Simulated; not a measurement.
Mn, configuration [Ar] 3d5 4s2 (the NIST ground configuration).

Calculated with a radial shooting solver on a logarithmic mesh with Libxc functionals: scalar-relativistic Kohn-Sham, PBE, spin-polarised, spherical densities, finite nucleus; open shells are filled with parallel spins first; Fermi nuclear charge, rms radius 3.7057 fm.

Energy parts (hartree):
part                       energy
total                 -1158.49541
kinetic                1171.29110
electron-nucleus      -2765.96741
Hartree                 488.35620
exchange-correlation    -52.17530

Orbitals (lengths in bohr, moments of r in powers of bohr; r(max) is where P^2 peaks; r(90%) holds 90 % of the orbital's charge):
orbital	occ.	eigenvalue (hartree)	<1/r>	r(max)	<r>	r(90%)
1s down	1	-236.2394	24.93	0.03987	0.06090	0.109
1s up	1	-236.2390	24.93	0.03987	0.06090	0.109
2s up	1	-27.33132	5.300	0.2326	0.2797	0.434
2s down	1	-27.25572	5.310	0.2323	0.2791	0.433
2p up	3	-23.14234	5.198	0.1884	0.2474	0.406
2p down	3	-23.08487	5.207	0.1882	0.2468	0.405
3s up	1	-3.21053	1.662	0.7361	0.8513	1.28
3s down	1	-3.02168	1.654	0.7369	0.8544	1.28
3p up	3	-2.06058	1.523	0.7520	0.9034	1.39
3p down	3	-1.87538	1.512	0.7534	0.9100	1.41
3d up	5	-0.29937	1.142	0.7601	1.191	2.08
4s up	1	-0.20242	0.4338	2.454	3.012	4.59
4s down	1	-0.16404	0.3936	2.661	3.284	5.04
3d down	0	-0.13860	1.059	0.7735	1.368	2.53

The highest occupied level is 4s down at -4.464 eV. Summed over all electrons, <r^2> = 40.73 bohr^2, which gives a Langevin (diamagnetic) susceptibility term of -32.3 x 10^-6 cm^3/mol. Spin moment in Bohr magnetons: 5. The electron density at the nucleus is 1.327e+04 e/bohr^3 (large components only). The density falls to 0.001 e/bohr^3 at r = 4.56 bohr.

Time and hardware: the calculation behind this took 0.21 s of wall time on one thread (processor not recorded).
